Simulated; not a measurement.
N2.75+, 4.25 electrons, occupied as [He] 2s2 2p(up 0.25, down 0) (fractional occupations, a model configuration). Method: scalar-relativistic Kohn-Sham, PBE, spin-polarised, spherical densities, point nucleus; computed with a radial shooting solver on a logarithmic mesh with Libxc functionals.

Unscreened Slater integrals over Kohn-Sham orbitals (eV). They are taken over the spin-up orbitals.

\begin{tabular}{lr}
integral & value \\ \hline
F0(2p,2p) & 23.505 \\
F2(2p,2p) & 11.067 \\
F0(2p,2s) & 22.593 \\
G1(2p,2s) & 13.713 \\
F0(2p,1s) & 32.531 \\
G1(2p,1s) & 4.2711 \\
F0(2s,2s) & 21.996 \\
F0(2s,1s) & 30.837 \\
G0(2s,1s) & 2.5852 \\
F0(1s,1s) & 111.95 \\
\end{tabular}

Derived for the open shells (J is the average intra-shell exchange parameter used in DFT+U). 2p: J = F2/5 = 2.213 eV.

The calculation behind this took 0.09 s of wall time on one thread (processor not recorded).
